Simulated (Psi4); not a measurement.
C5H5Ga (SMILES [Ga+].c1cc[cH-]c1), singlet, at a GFN2-xTB geometry (such geometries of metal compounds can be far from the true shape). Base run: B3LYP/pcseg-1 run with Psi4.

Input for Psi4:
```
memory 2 GB

molecule mol {
0 1
Ga    0.820468    0.078348   -0.843935
C    -0.226645   -1.091313    1.117970
C    -1.236943   -0.969814    0.147044
C    -1.527804    0.397400   -0.008801
C    -0.697268    1.120886    0.865807
C     0.106893    0.200811    1.562190
H     0.140499   -2.016411    1.534578
H    -1.776663   -1.785852   -0.307871
H    -2.328606    0.808601   -0.603606
H    -0.752564    2.181502    1.056068
H     0.773428    0.435549    2.377539
}

set {
  basis pcseg-1
  reference rks
}

energy('b3lyp')
print_variables()
```

Variants of this job, named by their change:

```tsv
change	ΔE vs base (eV)	point group used	SCF cycles
base	0.00	c1	8
jitter_ang = 0.002	0.00	c1	9
molecule keys = symmetry c1, no_reorient, no_com	0.00	c1	8
molecule keys = no_reorient	0.00	c1	8
molecule keys = symmetry c1	0.00	c1	8
```
